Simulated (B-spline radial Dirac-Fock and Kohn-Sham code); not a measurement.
Electron momentum distribution of Db⁶⁹⁺: Compton profiles

System: Db⁶⁹⁺, configuration [Ar] 3d10 4s2 4p6 (predicted ground configuration).

Method: the impulse approximation on relativistic Hartree-Fock (Dirac-Fock) wave functions, averaged over the configuration. Computed with a radial finite-basis atomic code. pz is in atomic units of momentum; subshell profiles are per electron, for a selection of subshells; open shells are spread over both j values by their weights.

| pz | J total | J 2s1/2 | J 3s1/2 | J 3d3/2 | J 4p3/2 |
| --- | --- | --- | --- | --- | --- |
| 0 | 1.083 | 0.0216 | 0.0464 | 0.0199 | 0.0553 |
| 0.6 | 1.081 | 0.0215 | 0.0463 | 0.0199 | 0.0553 |
| 0.8 | 1.079 | 0.0215 | 0.0461 | 0.0199 | 0.0553 |
| 1 | 1.076 | 0.0215 | 0.0460 | 0.0199 | 0.0552 |
| 1.2 | 1.073 | 0.0215 | 0.0457 | 0.0199 | 0.0552 |
| 1.4 | 1.069 | 0.0215 | 0.0455 | 0.0199 | 0.0552 |
| 1.6 | 1.065 | 0.0215 | 0.0452 | 0.0199 | 0.0551 |
| 1.8 | 1.060 | 0.0214 | 0.0449 | 0.0199 | 0.0550 |
| 2 | 1.055 | 0.0214 | 0.0445 | 0.0199 | 0.0548 |
| 2.5 | 1.038 | 0.0213 | 0.0435 | 0.0199 | 0.0543 |
| 3 | 1.018 | 0.0212 | 0.0422 | 0.0199 | 0.0533 |
| 4 | 0.9678 | 0.0209 | 0.0392 | 0.0199 | 0.0500 |
| 5 | 0.9056 | 0.0205 | 0.0357 | 0.0199 | 0.0447 |
| 7 | 0.7661 | 0.0196 | 0.0278 | 0.0198 | 0.0300 |
| 10 | 0.5900 | 0.0177 | 0.0167 | 0.0194 | 0.0117 |
| 15 | 0.4257 | 0.0139 | 0.00611 | 0.0170 | 0.00601 |
| 20 | 0.2988 | 0.0101 | 0.00374 | 0.0128 | 0.00445 |
| 30 | 0.1382 | 0.00429 | 0.00317 | 0.00517 | 0.000680 |
| 40 | 0.07319 | 0.00156 | 0.00145 | 0.00171 | 0.000463 |
| 60 | 0.02644 | 0.000505 | 0.000171 | 0.000197 | 0.000233 |
| 100 | 0.006869 | 0.000403 | 0.000101 | 6.50e-06 | 2.39e-05 |

J(0) = 1.083. The 4p3/2 subshell gives the largest part, 20 %.

Mean momentum ⟨p⟩ by subshell (a.u.): 1s1/2 148, 2s1/2 52.4, 2p1/2 67.1, 2p3/2 48.5, 3s1/2 25.6, 3p1/2 30.3, 3p3/2 25.0, 3d3/2 29.7, 3d5/2 28.3, 4s1/2 15.5, 4p1/2 17.4, 4p3/2 15.4.
